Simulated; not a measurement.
`C[CH]([AlH2])BF`, relaxed with RKS PBE0-D4/def2-TZVP from a PBE-D4/def2-SVP geometry. The force threshold is 0.005 eV/Å; the program also tests the step.

Total charge 0; spin multiplicity 1.

Start:

```xyz
12

C    -0.070   -1.075   -1.063
C     0.011   -0.353    0.290
Al   -1.171    1.255    0.414
B     1.357    0.206    0.774
F     2.359    0.431   -0.102
H     0.467   -0.505   -1.848
H    -1.108   -1.227   -1.425
H     0.407   -2.076   -1.014
H    -0.462   -0.905    1.141
H    -1.479    1.927    1.833
H    -1.877    1.769   -0.930
H     1.566    0.552    1.930
```

Task: How much energy does the relaxation release, and in how many steps? (An estimate is asked.)

Result: Computed: 3.80 kJ/mol, in 12 steps, 1 of them rejected.

Task: Which bonds change most? (Estimate.)

Result: the program gave: B4–H12 from 1.225 to 1.203 Å; C2–Al3 from 2.000 to 1.982 Å; C1–H8 from 1.110 to 1.094 Å; C1–H6 from 1.109 to 1.092 Å.

Task: Give the relaxed structure. (An estimate is asked.)

Result: Computed: 
```xyz
12

C    -0.061   -1.038   -1.056
C     0.021   -0.328    0.294
Al   -1.192    1.236    0.398
B     1.369    0.186    0.783
F     2.367    0.393   -0.082
H     0.502   -0.490   -1.815
H    -1.084   -1.142   -1.428
H     0.369   -2.042   -1.002
H    -0.456   -0.888    1.118
H    -1.438    1.976    1.778
H    -1.985    1.642   -0.914
H     1.587    0.493    1.925
```

Wall time of a run on this molecule (12 atoms): PBE0-D4/def2-TZVP relaxation, 33 s. It ran on 4 threads of AMD EPYC 7R13. The host was shared, so the time is rough. The program was a development build.
